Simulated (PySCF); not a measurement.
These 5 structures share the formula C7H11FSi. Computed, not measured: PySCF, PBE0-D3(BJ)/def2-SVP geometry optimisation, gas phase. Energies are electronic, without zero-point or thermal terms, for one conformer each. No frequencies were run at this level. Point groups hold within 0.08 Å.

Task: Order them by energy at this level, lowest first, and give relative energies in kcal/mol.
A. `[CH:1]#[C:2][CH2:3][C@@H:4]([CH3:5])[Si@@H:6]1[CH2:7][C@H:8]1[F:9]` with C2–C3–C4–C5 -65°, C3–C4–Si6–C7 -105°
B. `[CH:1]#[C:2][CH2:3][C@@H:4]([CH3:5])[Si@@H:6]1[CH2:7][C@@H:8]1[F:9]` with C2–C3–C4–C5 -67°, C3–C4–Si6–C7 121°
C. `[CH2:1]=[CH:2][Si@@H:3]1[CH2:4][CH:5]=[C:6]([CH2:7][F:8])[CH2:9]1` with C1–C2–Si3–C4 -127°, C5–C6–C7–F8 0°
D. `[CH3:1][CH2:2][Si@H:3]1[CH:4]=[CH:5][CH:6]=[C:7]1[CH2:8][F:9]` with C1–C2–Si3–C4 71°, C6–C7–C8–F9 153°
E. `[CH3:1][CH:2]([CH3:3])[C:4]1=[CH:5][SiH2:6][CH:7]=[C:8]1[F:9]` with C1–C2–C4–C5 17°

Result: E (0.0), D (2.7), C (4.1), B (60.1), A (60.9).

As drawn, the lowest has a C=C bond outside aromatic rings, which the highest lacks; the highest has a three-membered ring and a C≡C bond, which the lowest lacks. Neighbours under 2.5 kcal/mol apart (CC[Si@H]1C=CC=C1CF and C=C[Si@@H]1CC=C(CF)C1; C#CC[C@@H](C)[Si@@H]1C[C@@H]1F and C#CC[C@@H](C)[Si@@H]1C[C@H]1F) can change places with a better method, another conformer or zero-point energy. C#CC[C@@H](C)[Si@@H]1C[C@@H]1F and C#CC[C@@H](C)[Si@@H]1C[C@H]1F are stereoisomers, 0.8 kcal/mol apart in the conformers taken.

```csv
SMILES,E (Eh),E rel (kcal/mol),dipole (D),point group,"A, B, C (MHz)"
CC(C)C1=C[SiH2]C=C1F,-661.78072,0.0,1.01,C1,"2084, 1067, 781.0"
CC[Si@H]1C=CC=C1CF,-661.77642,2.7,1.27,C1,"1563, 1234, 740.2"
C=C[Si@@H]1CC=C(CF)C1,-661.77413,4.1,1.79,C1,"3696, 636.5, 589.3"
C#CC[C@@H](C)[Si@@H]1C[C@@H]1F,-661.68492,60.1,1.46,C1,"1968, 912.1, 797.9"
C#CC[C@@H](C)[Si@@H]1C[C@H]1F,-661.68360,60.9,2.45,C1,"2495, 754.5, 686.3"
```

Task: How do the relative energies change in single points at PBE0/pcSseg-1 (no added dispersion term) on the same geometries?

Result: 
```tsv
SMILES	PBE0-D3(BJ)/def2-SVP (kcal/mol)	PBE0/pcSseg-1 (kcal/mol)	shift
CC(C)C1=C[SiH2]C=C1F	0.0	0.0	0.0
CC[Si@H]1C=CC=C1CF	2.7	1.2	-1.5
C=C[Si@@H]1CC=C(CF)C1	4.1	1.7	-2.4
C#CC[C@@H](C)[Si@@H]1C[C@@H]1F	60.1	57.3	-2.8
C#CC[C@@H](C)[Si@@H]1C[C@H]1F	60.9	58.1	-2.8
```

Each column counts from its own lowest isomer. The order is unchanged; the largest shift is 2.8 kcal/mol.

Wall times with 20 atoms in the input: PBE0/pcSseg-1 NMR shielding (5 runs), 38 to 96 s each; PBE0-D3(BJ)/def2-SVP geometry optimisation (5 runs), 2.6 to 7.1 min each. They ran on one thread of Arm Neoverse N1 or Arm Neoverse V1. The times give a sense of scale, and aren't a controlled comparison. The hosts were shared with other jobs, which can slow a run.
